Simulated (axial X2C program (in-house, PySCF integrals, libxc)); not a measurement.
## Which molecule has these constants?

All values come from calculations with an in-house all-electron X2C program for linear molecules (integrals from PySCF), spin-free (one-electron X2C) or two-component (2c: spin–orbit coupling with atomic mean-field Coulomb and Gaunt terms, which also bring small scalar terms), in Dyall basis sets with cores contracted in-house; open shells are unrestricted.

A two-component CCSD(T) calculation in a Dyall 3-zeta basis gave Re = 2.656 Å, ωe = 139.4 cm⁻¹, De = 0.11 eV, Ω = 3/2.

Task: Which molecule is it?
A. RbN⁺
B. LiN⁺
C. FrN⁺
D. NaN⁺

Result: D. The others have RbN⁺ 3.300 Å and 76.5 cm⁻¹ (Ω = 3/2); LiN⁺ 2.263 Å and 253.7 cm⁻¹ (Ω = 3/2); FrN⁺ 3.609 Å and 64.4 cm⁻¹ (Ω = 3/2).

Frozen shells (counts by l): NaN⁺ Na 1s, N 1s, 13 electrons correlated; RbN⁺ Rb 3s2p1d, N 1s, 13 electrons correlated; LiN⁺ N 1s, Li 1s, 5 electrons correlated; FrN⁺ Fr 5s4p3d1f, N 1s, 13 electrons correlated. Coupled cluster in natural virtuals with an MP2 remainder. Where the outer core of a metal is frozen, bonds come out longer and ionisation energies lower.

Each entry is the lowest single determinant of a limited PBE0 search at one distance. De goes to single-determinant-based atoms at the same level (for ions the charge split of lowest energy) and is withheld (n/a) where an atom does not fit its ground term or J level. Main or longest-lived isotopes. One determinant is a doubtful description, or other states lie close, for NaN⁺, RbN⁺, LiN⁺, FrN⁺; these need not be ground states, and all values refer to the states named. With several unpaired electrons the Ω given is that of one determinant, not necessarily of the lowest component.

Timing: 4 timed runs behind this (inputs of 2 atoms) needed 2.5 to 40 s of wall time each, on one thread of Arm Neoverse V1 or Arm Neoverse V2. The hosts were shared with other jobs, which can slow a run.
